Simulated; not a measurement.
Calculated with an electronic-structure code (gas phase, PBE0-D4/def2-TZVP geometries, no zero-point term in ΔE). CBS: MP2 limit from def2 TZ/QZ plus the TZ coupled-cluster correction, frozen cores. Functionals use def2-TZVPP. B3LYP here is the variant with VWN-RPA as its local correlation; programs differ in this. HSE06 is defined as in plane-wave codes. Each species was taken in one conformer, which may not be the lowest.

`C[SiH](Cl)B[SiH3]` + `O=CBF` → `O=CB(F)[SiH3]` + `B[SiH](C)Cl`  (formal exchange of groups at the Si–B bond)

`C[SiH](Cl)B[SiH3]`:

```xyz
13

C    -1.280    1.651   -1.158
Si    0.163    0.476   -0.998
Cl    1.804    1.567   -0.349
B    -0.197   -1.084    0.207
Si    0.999   -1.572    1.739
H    -1.549    2.074   -0.188
H    -2.149    1.123   -1.560
H    -1.026    2.472   -1.832
H     0.531   -0.074   -2.336
H    -1.198   -1.705   -0.013
H     0.708   -0.551    2.791
H     2.437   -1.456    1.375
H     0.756   -2.920    2.322
```

`O=CBF`:

```xyz
6

O     1.178   -1.259   -0.455
C     0.172   -0.797    0.029
B    -0.138    0.774   -0.044
F    -1.253    1.204    0.506
H    -0.557   -1.473    0.536
H     0.599    1.552   -0.572
```

`O=CB(F)[SiH3]`:

Cartesian coordinates in Å:
```
O 1.271 1.568 0.834
C 0.333 1.715 0.085
B -0.483 0.441 -0.462
F -1.447 0.693 -1.328
Si -0.022 -1.443 0.156
H 0.037 2.744 -0.231
H -0.947 -2.445 -0.438
H -0.113 -1.511 1.639
H 1.371 -1.762 -0.255
```

`B[SiH](C)Cl`:

```xyz
10

B     0.124   -0.856   -1.647
Si   -0.159   -0.525    0.306
C     0.346    1.127    0.998
Cl   -2.243   -0.619    0.202
H     0.194   -1.965   -2.084
H     0.095    0.056   -2.420
H     0.272   -1.613    1.223
H    -0.019    1.939    0.366
H    -0.049    1.263    2.007
H     1.437    1.194    1.048
```

```csv
level,ΔE (kcal/mol),difference from CCSD(T)/CBS
LDA (SPW92),3.3,-0.4
PBE-D4,3.5,-0.2
BLYP-D4,3.2,-0.5
r2SCAN-D4,3.5,-0.2
B97M-V,4.2,0.5
PBE0-D4,3.8,0.1
B3LYP-D4,3.5,-0.2
r2SCANh-D4,3.6,-0.1
r2SCAN0-D4,3.8,0.1
HSE06-D4,3.9,0.2
BHLYP-D4,3.8,0.1
CAM-B3LYP-D4,3.3,-0.4
ωB97M-V,3.4,-0.3
B2PLYP,3.1,-0.6
PBE,3.0,-0.7
revPBE,2.9,-0.8
BLYP,2.4,-1.3
r2SCAN,3.3,-0.4
PBE0,3.4,-0.3
B3LYP,2.7,-1.0
r2SCANh,3.4,-0.3
r2SCAN0,3.6,-0.1
CAM-B3LYP,2.8,-0.9
LC-ωPBE,3.3,-0.4
RPA@PBE/def2-TZVPP,3.1,-0.6
HF/def2-SVP,3.5,-0.2
MP2/def2-SVP,3.9,0.2
CCSD/def2-SVP,3.8,0.1
CCSD(T)/def2-SVP,3.7,0.0
HF/def2-TZVPP,3.1,-0.6
MP2/def2-TZVPP,3.8,0.1
SCS-MP2/def2-TZVPP,3.4,-0.3
CCSD/def2-TZVPP,3.6,-0.1
CCSD(T)/def2-TZVPP,3.6,-0.1
HF/def2-QZVPP,3.2,-0.5
MP2/def2-QZVPP,3.8,0.1
SCS-MP2/def2-QZVPP,3.5,-0.2
HF/CBS(def2),3.2,-0.5
MP2/CBS(def2),3.9,0.2
CCSD/CBS(def2),3.7,0.0
CCSD(T)/CBS,3.7,0
```

Largest T1 diagnostic among the species: 0.015.

The D4 term adds +0.7 kcal/mol with B3LYP and +0.5 kcal/mol with PBE0; it sums over pairs of atoms, weighted by their polarisabilities, and B3LYP, whose exchange is more repulsive, gets the larger term. Leaving LDA and LC-ωPBE aside and taking each functional with its dispersion term where it has one, the values spread over 1.1 kcal/mol, from B2PLYP to B97M-V.

CCSD(T)/CBS has its own doubt, a few kJ/mol and more with outer-core shells, so smaller differences from it don't rank the levels.

Wall-clock times of runs on species here (6 to 13 atoms): BLYP-D4/def2-TZVPP single point (4 runs), 1 to 3.9 s each; PBE0-D4/def2-TZVPP single point (4 runs), 1 to 6 s each; CCSD(T)/def2-SVP single point (4 runs), 1 to 9.5 s each; r2SCAN0-D4/def2-TZVPP single point (4 runs), 1.6 to 8.5 s each; MP2/def2-QZVPP single point (4 runs), 7.5 to 46 s each; PBE0-D4/def2-TZVP vibrational analysis (4 runs), 32 s to 4 min each. They ran on 2 to 4 threads of various Arm Neoverse and Intel Xeon processors. The hosts were shared, so the times are rough. The program was a development build.
